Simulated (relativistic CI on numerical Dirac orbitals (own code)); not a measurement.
Calculated at this level of theory: Dirac-Coulomb-Breit CI, separate exchange-only KLI orbitals for each configuration, a model potential for QED, unscaled Slater integrals (own radial code, finite nucleus).

The strongest absorption lines from the ground level of an ion, among the configurations computed and to levels below about 37.3 eV (vacuum wavelength in nm, gf): 34.608 (0.12), 35.031 (0.13), 36.311 (0.15), 39.446 (0.49), 39.605 (0.56), 47.822 (1.4), 48.163 (1.5), 50.117 (0.55).

Question: Which ion is it?
A. Fl⁹⁺
B. Cn⁷⁺
C. Ds⁵⁺
D. Hs³⁺

Answer: B. Cn⁷⁺ has 105 electrons and the ground level 6s2 6p6 6d5 6S_5/2; the strongest line goes to 6s2 6p6 6d4 7p 4D°_7/2. The pattern of lines fixes the number of electrons, and along that sequence the line energies rise steadily with the charge (about as its square where n changes within one kind of shell, about linearly where n is kept but much faster in heavy ions where fine structure, which grows about as Z⁴, sets the gap, and irregularly where shells cross), which fixes Z. Configurations outside the model, such as inner-shell arrays, can give stronger lines. At this charge configurations can still be misplaced by up to about 7 % of their energy. Terms inside the open d or f shell come out 10 to 20 % too wide with unscaled integrals. Levels and lines within the n = 5 or 6 shells can be off by up to 10 % or somewhat more, and those that change n by about 2 %, since core polarisation is missing.

LS names give the leading component of a level, which can be under half, so a name can repeat, a term be missing and a line seem to break the LS rules.

The calculation behind this took 3.8 s of wall time on one thread of Arm Neoverse N1. The host was shared with other jobs.
